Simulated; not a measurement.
Two members of one family (Oligo(phenylene vinylene)), computed with an electronic-structure code in the gas phase. The two geometries come from different levels. Binding counts from free atoms in the multiplicity of their measured ground term, without zero-point energy. Sets without diffuse functions give affinities that are too small. A dash marks a value that wasn't run or was left out as unsound. The structures are stationary points that may keep the symmetry of their start.

First: C48H38 (singlet, charge 0, PBE-D4/def2-SVP geometry).

```xyz
86

H    12.810    8.970   13.380
C    12.325    8.320   12.637
C    11.003    8.434   12.374
C    10.210    7.651   11.421
C     8.824    7.918   11.285
C     8.023    7.207   10.392
C     8.567    6.181    9.578
C     7.787    5.411    8.617
C     6.464    5.572    8.320
C     5.684    4.816    7.350
C     6.212    3.745    6.577
C     5.430    3.064    5.652
C     4.068    3.407    5.434
C     3.212    2.737    4.464
C     3.561    1.706    3.640
C     2.720    1.048    2.652
C     3.264   -0.003    1.870
C     2.508   -0.650    0.893
C     1.160   -0.289    0.639
C     0.424   -0.984   -0.407
C    -0.861   -0.751   -0.808
C    -1.579   -1.440   -1.870
C    -2.919   -1.068   -2.159
C    -3.654   -1.687   -3.167
C    -3.088   -2.723   -3.957
C    -3.801   -3.411   -5.022
C    -5.092   -3.201   -5.416
C    -5.808   -3.898   -6.475
C    -5.226   -4.895   -7.299
C    -5.967   -5.535   -8.288
C    -7.335   -5.227   -8.517
C    -8.062   -5.946   -9.557
C    -9.380   -5.813   -9.877
C   -10.113   -6.542  -10.911
C    -9.513   -7.504  -11.763
C   -10.264   -8.176  -12.731
C   -11.637   -7.908  -12.882
C   -12.250   -6.958  -12.050
C   -11.497   -6.286  -11.079
C    -7.916   -4.223   -7.701
C    -7.173   -3.580   -6.713
C    -1.747   -3.094   -3.669
C    -1.014   -2.476   -2.660
C     0.611    0.757    1.432
C     1.364    1.403    2.404
C     3.539    4.470    6.211
C     4.323    5.152    7.140
C     9.955    5.909    9.720
C    10.754    6.622   10.612
H    12.967    7.579   12.134
H    10.432    9.204   12.924
H     8.374    8.711   11.905
H     6.952    7.451   10.325
H     8.356    4.630    8.085
H     5.899    6.359    8.848
H     7.262    3.443    6.709
H     5.885    2.245    5.075
H     2.184    3.134    4.409
H     4.589    1.310    3.700
H     4.309   -0.304    2.038
H     2.962   -1.459    0.300
H     1.000   -1.774   -0.921
H    -1.438    0.040   -0.299
H    -3.386   -0.266   -1.564
H    -4.689   -1.361   -3.350
H    -3.211   -4.184   -5.545
H    -5.686   -2.436   -4.886
H    -4.169   -5.170   -7.162
H    -5.489   -6.307   -8.911
H    -7.455   -6.678  -10.117
H    -9.990   -5.092   -9.306
H    -8.440   -7.730  -11.663
H    -9.775   -8.918  -13.380
H   -12.225   -8.439  -13.645
H   -13.323   -6.739  -12.158
H   -11.983   -5.541  -10.428
H    -8.969   -3.940   -7.844
H    -7.652   -2.806   -6.093
H    -1.281   -3.895   -4.264
H     0.022   -2.801   -2.480
H    -0.433    1.068    1.275
H     0.896    2.207    2.991
H     2.486    4.761    6.069
H     3.882    5.976    7.724
H    10.405    5.115    9.103
H    11.824    6.379   10.685
```

| level | HOMO (eV) | LUMO (eV) | gap (eV) | vertical IE (eV) | vertical EA (eV) | vertical triplet (eV) | binding per atom (eV) |
| --- | --- | --- | --- | --- | --- | --- | --- |
| PBE-D4/def2-SVP | -4.60 | -3.06 | 1.54 | 5.69 | 2.08 | 1.44 | 5.50 |
| r2SCAN-D4/def2-SVP | -4.73 | -3.07 | 1.67 | – | – | – | 5.32 |
| PBE0-D4/def2-SVP | -5.29 | -2.48 | 2.81 | 6.07 | 1.80 | 1.85 | 5.38 |

Second: C56H44 (singlet, charge 0, r2SCAN-D4/def2-SVP geometry).

Cartesian coordinates in Å:
```
H -22.669 -2.669 5.745
C -21.585 -2.534 5.713
C -20.835 -3.209 4.823
C -19.382 -3.140 4.653
C -18.545 -2.330 5.447
C -17.174 -2.297 5.236
C -16.558 -3.068 4.223
C -15.117 -2.974 4.041
C -14.373 -3.619 3.104
C -12.939 -3.506 2.900
C -12.342 -4.201 1.827
C -10.980 -4.104 1.569
C -10.134 -3.306 2.370
C -8.725 -3.216 2.034
C -7.783 -2.451 2.647
C -6.381 -2.342 2.277
C -5.550 -1.434 2.975
C -4.214 -1.262 2.644
C -3.625 -1.995 1.590
C -2.245 -1.841 1.165
C -1.317 -0.995 1.690
C 0.044 -0.805 1.221
C 0.865 0.157 1.856
C 2.156 0.421 1.422
C 2.707 -0.268 0.317
C 4.031 -0.003 -0.219
C 4.926 0.913 0.236
C 6.224 1.224 -0.335
C 6.734 0.611 -1.507
C 7.963 0.971 -2.034
C 8.765 1.969 -1.424
C 10.044 2.409 -1.951
C 10.667 1.952 -3.070
C 11.927 2.424 -3.617
C 12.692 3.468 -3.041
C 13.873 3.902 -3.618
C 14.369 3.322 -4.811
C 15.585 3.761 -5.476
C 16.364 4.818 -5.132
C 17.571 5.273 -5.814
C 18.136 4.607 -6.924
C 19.283 5.097 -7.544
C 19.903 6.263 -7.075
C 19.361 6.934 -5.974
C 18.213 6.443 -5.354
C 13.617 2.269 -5.375
C 12.430 1.835 -4.798
C 8.262 2.569 -0.248
C 7.029 2.208 0.279
C 1.897 -1.249 -0.302
C 0.606 -1.512 0.133
C -4.452 -2.917 0.904
C -5.787 -3.089 1.235
C -10.730 -2.623 3.460
C -12.087 -2.720 3.716
C -17.397 -3.884 3.432
C -18.769 -3.915 3.645
H -21.155 -1.832 6.433
H -21.344 -3.894 4.131
H -18.977 -1.715 6.242
H -16.547 -1.657 5.866
H -14.613 -2.296 4.741
H -14.881 -4.289 2.400
H -12.972 -4.823 1.182
H -10.549 -4.649 0.723
H -8.425 -3.826 1.174
H -8.082 -1.822 3.495
H -5.981 -0.845 3.791
H -3.617 -0.540 3.209
H -1.959 -2.471 0.316
H -1.601 -0.361 2.539
H 0.460 0.714 2.708
H 2.743 1.183 1.941
H 4.296 -0.608 -1.096
H 4.664 1.511 1.118
H 6.145 -0.154 -2.020
H 8.309 0.479 -2.946
H 10.525 3.206 -1.370
H 10.189 1.155 -3.650
H 12.348 3.949 -2.121
H 14.431 4.709 -3.135
H 15.862 3.169 -6.356
H 16.074 5.426 -4.267
H 17.673 3.692 -7.305
H 19.702 4.563 -8.402
H 20.802 6.644 -7.567
H 19.836 7.844 -5.598
H 17.791 6.973 -4.492
H 13.978 1.794 -6.294
H 11.865 1.022 -5.266
H 8.859 3.341 0.250
H 6.665 2.699 1.188
H 2.301 -1.804 -1.154
H 0.019 -2.273 -0.388
H -4.020 -3.505 0.087
H -6.383 -3.813 0.672
H -10.112 -2.004 4.116
H -12.502 -2.176 4.569
H -16.969 -4.502 2.638
H -19.396 -4.556 3.015
```

**Question.** What does the change do? Estimate second minus first.

**Answer.** 
```
             level  Δ HOMO (eV)  Δ LUMO (eV)  Δ gap (eV)  Δ vertical IE (eV)  Δ vertical EA (eV)  Δ vertical triplet (eV)  Δ binding per atom (eV)
   PBE-D4/def2-SVP         0.03         0.00       -0.03               -0.12                0.09                    -0.02                     0.01
r2SCAN-D4/def2-SVP         0.03         0.00       -0.03                   –                   –                        –                     0.01
  PBE0-D4/def2-SVP         0.03         0.00       -0.03               -0.09                0.05                     0.02                     0.01
```

Wall time of the runs: r2SCAN-D4/def2-SVP single point (2 runs, 86 to 100 atoms), 8 s each; PBE-D4/def2-SVP single point (8 runs, 86 to 100 atoms), 4.9 to 13 s each; PBE0-D4/def2-SVP single point (8 runs, 86 to 100 atoms), 7 to 25 s each; PBE-D4/def2-SVP relaxation (86 atoms), 52 s; r2SCAN-D4/def2-SVP relaxation (100 atoms), 88 s. They ran on one NVIDIA H100 GPU, with 4 threads of AMD EPYC 7R13. Launch command of the longest: `dft run in.yaml --threads 4 --pin off --events-out ev --progress --plain --max-ram 46080MiB --backend cuda --devices 0, --max-vram 37GiB`. The times give a sense of scale, and aren't a controlled comparison. The hosts and some GPUs were shared, so the times are rough. The program was a development build.
